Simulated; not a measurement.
Species: Rb VI. Configuration: [Ar] 3d9 4s2 4p3 (not the ground configuration).

Calculated with a radial shooting solver on a logarithmic mesh with Libxc functionals: scalar-relativistic Kohn-Sham, LDA (Slater exchange, Perdew-Wang correlation), spin-polarised, spherical densities, finite nucleus; open shells are filled with parallel spins first (spin-orbit coupling, left out, can overturn this in heavy ions); Fermi nuclear charge, rms radius 4.2036 fm.

Energy parts (eV):
| part | energy |
|---|---|
| total | -80729.235 |
| kinetic | 82665.072 |
| electron-nucleus | -191982.812 |
| Hartree | 31150.390 |
| exchange-correlation | -2561.885 |

Orbitals (lengths in bohr, moments of r in powers of bohr; <r^-3> diverges for s and p1/2):
orbital  occ.  eigenvalue (eV)      <r>  <r^-3>       <r^4>   <1/r>
1s up       1        -15102.38  0.04034       -  0.00001240   37.83
1s down     1        -15101.90  0.04034       -  0.00001240   37.83
2s up       1        -2099.126   0.1781       -    0.002409   8.421
2s down     1        -2097.534   0.1780       -    0.002406   8.423
2p up       3        -1873.101   0.1552    1641    0.001735   8.235
2p down     3        -1871.688   0.1551    1642    0.001732   8.238
3s up       1        -384.2114   0.5065       -      0.1356   2.836
3s down     1        -381.9096   0.5066       -      0.1354   2.833
3p up       3        -311.5453   0.5122   257.1      0.1551   2.690
3p down     3        -309.1908   0.5122   256.5      0.1546   2.689
3d up       5        -191.4116   0.5086   32.58      0.1974   2.449
3d down     4        -188.8727   0.5082   32.58      0.1956   2.449
4s up       1         -99.7390    1.294       -       5.189   1.046
4s down     1         -95.7295    1.298       -       5.329   1.045
4p up       3         -80.3887    1.414   39.14       7.622  0.9442
4p down     0         -76.4902    1.427   38.63       8.042  0.9373

The highest occupied level is 4p up at -80.389 eV. The density falls to 0.001 e/bohr^3 at r = 2.86 bohr. The spin density at the nucleus is -1.557 e/bohr^3 (1s -0.855, 2s -1.639, 3s 1.006, 4s -0.069). The electron density at the nucleus is 5.559e+04 e/bohr^3 (large components only). Spin moment in Bohr magnetons: 4. Summed over all electrons, <r^2> = 16.08 bohr^2, which gives a Langevin (diamagnetic) susceptibility term of -12.7 x 10^-6 cm^3/mol.

The calculation behind this took 0.2 s of wall time on one thread (processor not recorded).
